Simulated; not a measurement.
`C#[C][Hf]([OH])([F])[F]` at its PBE0-D4/def2-TZVP geometry, where that method's forces vanish. Total charge 0; spin multiplicity 1. Hf: def2 effective core potential.

```xyz
8

C     2.0189   -1.4443    0.4339
C     1.1226   -0.6867    0.1235
Hf   -0.4621    0.6957   -0.4686
O    -1.9766    0.3719    0.6291
F    -0.8843    0.4025   -2.3010
F     0.1607    2.4803   -0.2461
H     2.8072   -2.1100    0.7064
H    -2.7863    0.2906    1.1227
```

**Question.** What forces (eV/Å) does B3LYP-D4/def2-TZVPP give on these atoms? (An estimate is asked.)

**Answer.** The calculation gave: 
```
C1   0.088 -0.075  0.031
C2   0.105 -0.089  0.036
Hf3  0.113 -0.051 -0.005
O4  -0.210 -0.051  0.159
F5  -0.056 -0.043 -0.253
F6   0.088  0.245  0.032
H7  -0.081  0.068 -0.028
H8  -0.047 -0.004  0.028
```

B3LYP here is the variant with VWN-RPA as its local correlation; programs differ in this.

Wall-clock times of runs on this molecule (8 atoms): PBE0-D4/def2-TZVPP single point, 2.8 s; PBE0-D4/def2-TZVP vibrational analysis, 1.8 min. They ran on 4 threads of Arm Neoverse V2. The hosts were shared with other jobs. The program was a development build.
